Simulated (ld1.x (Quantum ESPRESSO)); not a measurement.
Pseudopotential generation for Po (Z = 84): TM, BLYP, scalar-relativistic.

polonium, norm-conserving Troullier–Martins (Kleinman–Bylander form), made with ld1.x (Quantum ESPRESSO) 7.5 (BLYP, scalar-relativistic). Core [Xe] 4f14, reference 5d10 6s1.5 6p4.5. Waves: 6s (bound): rc 1.08 bohr; 6p (bound): rc 2.35 bohr; 5d (bound): rc 1.70 bohr. Local part: all-electron potential smoothed inside 1.55 bohr (lloc = -2). Core correction: Bessel-smoothed model core inside 1.15 bohr.

Poles of the logarithmic derivatives, all-electron (AE) and pseudo (PS). s: poles at -0.2 (AE) and -1.0, -0.1 (PS) Ry. p: poles at 1.7 (AE) and 1.3, 3.2 (PS) Ry. d: poles at -2.4, 4.6 (AE) and -2.4, 4.7 (PS) Ry. Test radius 2.56 bohr.

- Configuration tests: 6 of 7 tests not solved or not reliable; not counted: 5d9 6s2 6p5 (solver errors, printed error -2111 eV); 5d10 6s2 6p3.5 (solver errors, printed error -119 eV); 5d10 6s2 6p0 (solver errors, printed error -24.0 eV); 3 more

An occupied level of the Bessel-basis test differs from the generator's by 0.07 Ry, so cutoffs and ghosts were not judged.

Cost: the calculation behind this took 4.7 s of wall time on one thread (processor not recorded).
